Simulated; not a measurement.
Basis sets compared for diphenyliodonium dicyanamide, `N#C[N-]C#N.c1ccc([I+]c2ccccc2)cc1`. The state is a singlet with charge 0. Geometry PBE-D4/def2-SVP. The program on 2 threads of AMD EPYC 7R13 on a shared host and a share (18 GiB) of an NVIDIA H100 80GB HBM3; times are rough, and most runs start from earlier orbitals.

```csv
atom,x (Å),y (Å),z (Å)
N1,-0.365,1.718,-1.588
C2,0.595,1.318,-1.005
N3,1.682,0.927,-0.400
C4,1.792,-0.033,0.471
N5,1.952,-0.904,1.272
C6,-0.529,2.935,2.992
C7,-1.345,2.997,1.852
C8,-1.644,1.831,1.127
C9,-1.097,0.635,1.602
I10,-1.686,-1.197,0.631
C11,-0.453,-1.683,-1.068
C12,-0.828,-1.167,-2.313
C13,-0.088,-1.597,-3.426
C14,0.978,-2.496,-3.268
C15,1.331,-2.971,-1.994
C16,0.613,-2.563,-0.858
C17,-0.263,0.528,2.720
C18,0.011,1.713,3.422
H19,-0.296,3.858,3.545
H20,-1.740,3.960,1.497
H21,-2.225,1.879,0.197
H22,-1.620,-0.414,-2.417
H23,-0.342,-1.199,-4.420
H24,1.555,-2.817,-4.148
H25,2.188,-3.649,-1.867
H26,0.930,-2.860,0.152
H27,0.218,-0.420,2.995
H28,0.676,1.671,4.297
```

In the def2 sets I takes a core potential; there is no spin–orbit coupling. Single mean-field runs in def2-TZVP are fitted with def2-universal-jkfit. The restricted singlet is unstable towards broken spin symmetry in Hartree–Fock (as tested in another run); at PBE-D4/def2-SVP, PBE-D4/def2-TZVP, PBE0-D4/def2-SVP, PBE0-D4/def2-TZVP this wasn't settled. In the singlet geometry the species has come apart into loosely held pieces.

Binding counts from free atoms (N quartet, C triplet, I doublet, H doublet) in the same basis, without a counterpoise term.

```json
{"level": "PBE-D4/def2-SVP", "functions": "314", "energy (Eh)": "-999.9703", "HOMO (eV)": "-4.37", "LUMO (eV)": "-3.41", "binding per atom (eV)": "5.26", "wall time": "6.5 s"}
{"level": "PBE0-D4/def2-SVP", "functions": "314", "energy (Eh)": "-1000.0145", "HOMO (eV)": "-5.44", "LUMO (eV)": "-2.65", "binding per atom (eV)": "5.09", "wall time": "6 s"}
```

**Question.** Estimate the rows for PBE-D4/def2-TZVP, PBE0-D4/def2-TZVP.

**Answer.** 
```tsv
level	functions	energy (Eh)	HOMO (eV)	LUMO (eV)	binding per atom (eV)	wall time
PBE-D4/def2-TZVP	637	-1000.7444	-4.65	-3.49	5.19	6 s
PBE0-D4/def2-TZVP	637	-1000.7822	-5.70	-2.67	5.03	4.7 s
```
